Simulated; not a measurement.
Results of a calculation; reference values are marked as such.
Question: Numerical settings for the protactinium ion Pa4+, [Rn] 5f1. Code: a radial shooting solver on a logarithmic mesh with Libxc functionals. Model: scalar-relativistic Kohn-Sham, PBEsol, spin-polarised, spherical densities, point nucleus; open shells are filled with parallel spins first (spin-orbit coupling, left out, can overturn this in heavy ions). The defaults (mesh step 0.008 in ln r, mesh end at 40 bohr or more with all orbitals vanishing there, Anderson mixing 0.5 over 9 steps, residual threshold near 1e-9 with the energy settled to 1e-9 hartree or 1e-11 of itself, here a cap of 64 iterations) give E = -27196.745 hartree and 5f at -38.310 eV in 15 iterations. Run on one thread of a shared host, so times are rough (Arm Neoverse N1): 0.47 s of CPU time, 0.47 s wall, 15 iterations on 2516 mesh points. One setting is changed at a time: mesh step in ln r 0.05; mesh step in ln r 0.012; mesh step in ln r 0.02; mesh end (bohr) 8; mesh end (bohr) 3; residual threshold 1e-05; residual threshold 0.001; mixing 1; linear mixing, mixing 1; linear mixing, mixing 0.05; mixing history 2; iteration cap 3. Which runs fail to converge, and which converge to a wrong energy?

Answer: Not converged within the cap: linear mixing, mixing 1; linear mixing, mixing 0.05; iteration cap 3. Settings that end as converged yet miss the energy by more than 1 mhartree: mesh end (bohr) 3 (+0.781 hartree).
